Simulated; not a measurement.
Pm VIII, 54 electrons, occupied as [Kr] 4d10 4f3 5s2 5p3. All-electron calculation, scalar-relativistic Kohn-Sham, revPBE, spin-polarised, spherical densities, finite nucleus; open shells are filled with parallel spins first (spin-orbit coupling, left out, can overturn this in heavy ions); Fermi nuclear charge, rms radius 4.962 fm. Program: a radial shooting solver on a logarithmic mesh with Libxc functionals.

Local quantities along the radius. ELF = 1/(1 + alpha^2) is the electron localisation function; alpha = (tau - tau_W)/tau_unif compares the Pauli kinetic energy density with that of the uniform gas (summed over spins). tau is taken from the large components.

```
   r/bohr * ELF (the largest magnitude, 0.999, reaches the edge; | marks zero)
 0.002148 |                                                      *
  0.00282 |                                                      *
 0.003701 |                                                      *
 0.004858 |                                                      *
 0.006428 |                                                      *
 0.008437 |                                                      *
  0.01107 |                                                     *
  0.01454 |                                                   *
  0.01923 |                                           *
  0.02525 |                           *
  0.03314 |                 *
  0.04349 |                       *
  0.05709 |                                    *
  0.07554 |                                        *
  0.09915 |                             *
   0.1301 |                 *
   0.1708 |                             *
    0.226 |                                        *
   0.2967 |                            *
   0.3894 |           *
   0.5111 |                                  *
   0.6709 |                                       *
   0.8877 |                      *
    1.165 |                    *
    1.529 |                                    *
    2.007 |                                *
    2.656 |      *
    3.486 *
```

On this mesh the ELF has minima near r = 0.033, 0.13, 0.39, 1.0 bohr, which separate the shells, and maxima near 0.076 (0.74), 0.23 (0.75), 0.59 (0.74), 1.8 (0.69).

Cost: the calculation behind this took 0.32 s of wall time on one thread of Arm Neoverse N1. The host was shared, so the time is rough.
